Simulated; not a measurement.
# Ac(HCS2)3 in a box, plane waves

DFT PBE, scalar-relativistic, plane waves, PAW, molecule in a box. The geometry was relaxed with Gaussian bases (TPSS; Ac Stuttgart RSC 1997 with ECP60, S def2-SVP, C def2-SVP, H def2-SVP).

```yaml
crystal:
  lattice:
    - [15.67, 0.0, 0.0]
    - [0.0, 16.7, 0.0]
    - [0.0, 0.0, 11.97]
  atoms:
    - { symbol: Ac, position: [0.42898724, 0.49994132, 0.50015706] }
    - { symbol: S, position: [0.59559668, 0.47697425, 0.62437427] }
    - { symbol: S, position: [0.59559668, 0.52290778, 0.37593985] }
    - { symbol: C, position: [0.642194, 0.49994132, 0.50015706] }
    - { symbol: H, position: [0.71261646, 0.49994132, 0.50015706] }
    - { symbol: S, position: [0.36688003, 0.64681377, 0.62437427] }
    - { symbol: S, position: [0.32448564, 0.62384671, 0.37593985] }
    - { symbol: C, position: [0.32238417, 0.67319581, 0.50015706] }
    - { symbol: H, position: [0.28717294, 0.73042156, 0.50015706] }
    - { symbol: S, position: [0.32448564, 0.37603593, 0.62437427] }
    - { symbol: S, position: [0.36688003, 0.35306886, 0.37593985] }
    - { symbol: C, position: [0.32238417, 0.32668683, 0.50015706] }
    - { symbol: H, position: [0.28717294, 0.26946108, 0.50015706] }
basis:
  ecutwfc: 600
  ecutrho_ratio: 5
kpoints:
  mp_grid: { grid: [1, 1, 1] }
hamiltonian:
  xc: pbe
scf:
  occupations: { method: gaussian, width: 0.01 }
output:
  forces: true
  eigenvalues: true
  populations: true
  hubbard: { sites: [{ species: Ac, l: f }] }
```

Command:
```sh
dft run input.yaml --threads 4 --pin off --max-ram 8192MiB --backend cpu --events-out ev --progress --plain --runs-dir out
```
It took 16 s on 4 threads of Intel(R) Xeon(R) 6975P-C (Granite Rapids) (shared host), peak memory 6.7 GiB.

Task: How does the SCF go?

Result: 
```
SCF iter   1: F=—  HF=-22253.610090 eV  |F-HF|=—  |Δ(HF+E_count)|=         —  Δρ=1.80e-2
preconditioner: auto → Resta (q_TF=auto, 1.455 Å⁻¹)  ε∞=1.3  [insulator: Δε(μ)=2.433 eV  Ē_g=8.289 eV  σ=0.010 eV  W_gap=1.00  n_s
SCF iter   2: F=—  HF=-22250.961943 eV  |F-HF|=—  |Δ(HF+E_count)|=    2.65e0  Δρ=1.08e-2
SCF iter   3: F=—  HF=-22249.986792 eV  |F-HF|=—  |Δ(HF+E_count)|=   9.75e-1  Δρ=4.90e-3
SCF iter   4: F=—  HF=-22249.851460 eV  |F-HF|=—  |Δ(HF+E_count)|=   1.35e-1  Δρ=1.74e-3
...
SCF iter   6: F=—  HF=-22249.842530 eV  |F-HF|=—  |Δ(HF+E_count)|=   3.93e-4  Δρ=7.92e-5
SCF iter   7: F=—  HF=-22249.842572 eV  |F-HF|=—  |Δ(HF+E_count)|=   4.12e-5  Δρ=2.69e-5
SCF iter   8: F=—  HF=-22249.842543 eV  |F-HF|=—  |Δ(HF+E_count)|=   2.90e-5  Δρ=1.50e-5
SCF iter   9: F=—  HF=-22249.842542 eV  |F-HF|=—  |Δ(HF+E_count)|=   2.06e-7  Δρ=5.31e-6
SCF iter  10: F=-22249.842543 eV  HF=-22249.842543 eV  |F-HF|=7.86e-8  |Δ(HF+E_count)|=   3.73e-7  Δρ=1.99e-6
```

Task: Which levels lie next to the highest filled one (eV, counted from it)?

Result: Filled: -2.69, -0.92, -0.59, -0.59, -0.30, -0.30, -0.19, -0.08, -0.08, 0.00. Empty: 2.55, 2.55, 2.88, 3.97, 4.82, 4.82, 5.16, 5.64.

Task: How is the f shell of Ac1 filled?

Result: Natural occupations, full = 1; each spin alike: 0.01, 0.02, 0.02, 0.02, 0.04, 0.05, 0.05; in all 0.41 e.

Task: What forces are left at this geometry, relaxed with Gaussian bases (eV/Å)?

Result: 
```
Ac   0.00  0.00  0.00
S    0.12  0.08 -0.28
S    0.12 -0.08  0.28
C   -0.17  0.00  0.00
H   -0.20  0.00  0.00
S   -0.13  0.06 -0.28
S    0.01  0.14  0.28
C    0.09 -0.15  0.00
H    0.10 -0.17  0.00
S    0.01 -0.14 -0.28
S   -0.13 -0.06  0.28
C    0.09  0.15  0.00
H    0.10  0.17  0.00
```

The highest of the empty levels listed lie near the vacuum level and may be states of the box.

The forces come from the other functional as well as from the basis.

No frequency check is given that shows the relaxed geometry to be a minimum.
